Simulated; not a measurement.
Reading a saddle point

A first-order saddle point of CH7AlOS, closed shell, PBE0-D4/def2-TZVP, with one imaginary mode of 641i cm⁻¹:

```csv
atom,x (Å),y (Å),z (Å)
Al1,-0.1725,1.0423,0.8674
O2,-0.2539,-0.1648,-0.4674
C3,-0.8362,-1.4459,-0.4941
H4,-0.8006,2.4563,0.5299
H5,-0.2240,0.3659,2.3025
H6,1.1446,0.1132,-0.5028
S7,2.1624,1.0327,0.1145
H8,-0.4662,-1.9966,-1.3624
H9,-1.9242,-1.3675,-0.5818
H10,-0.6022,-2.0180,0.4111
H11,1.9727,1.9824,-0.8169
```

Program: an electronic-structure code. Basis: def2-TZVPP and def2-QZVPP. Cores are frozen in the correlated methods. Extrapolation: Hartree–Fock as exp(−7.88 √X), correlation as X^−2.97.

Task: Which contacts change along the imaginary mode, and what lies on either side? (Judge from chemistry; the calculation decides.)

Result: The calculation gives: The step is CH₅AlO ([CH3][O][AlH2]) + H₂S → AlH₃S ([AlH2][SH]) + CH₄O ([CH3][OH]) (still joined by a long Al–O bond), with the molecules in contact on both sides. Shortening one way: Al1–S7, O2–H6; lengthening the same way: Al1–O2, H6–S7.
```json
{"pair": "Al1–S7", "one side (Å)": "2.58", "saddle (Å)": "2.45", "other side (Å)": "2.25"}
{"pair": "O2–H6", "one side (Å)": "3.27", "saddle (Å)": "1.43", "other side (Å)": "0.97"}
{"pair": "Al1–O2", "one side (Å)": "1.71", "saddle (Å)": "1.80", "other side (Å)": "1.98"}
{"pair": "H6–S7", "one side (Å)": "1.34", "saddle (Å)": "1.50", "other side (Å)": "2.62"}
```

Task: Which side is lower, and how far does the saddle lie above each? (Judge from chemistry; the value comes from the calculation.)

Result: The calculation gives: The side with Al1–S7, O2–H6 short is lower by 41.1 kJ/mol; the saddle lies 70.8 kJ/mol above it and 29.7 kJ/mol above the other (CCSD(T) at an estimated basis limit (MP2 extrapolated from triple and quadruple zeta, plus CCSD(T) − MP2 in triple zeta); electronic energies).

The T1 diagnostic stays at or below 0.012.

Labels in which every atom is bracketed show which atoms are joined, not bond orders.

For scale, one of the runs: CCSD(T)/def2-TZVPP, 244 basis functions (an equivalent command: `dft run in.yaml --threads 4`). Time: 26 s of wall clock on 4 CPU threads; the host was shared. Peak host memory: 5 GiB.
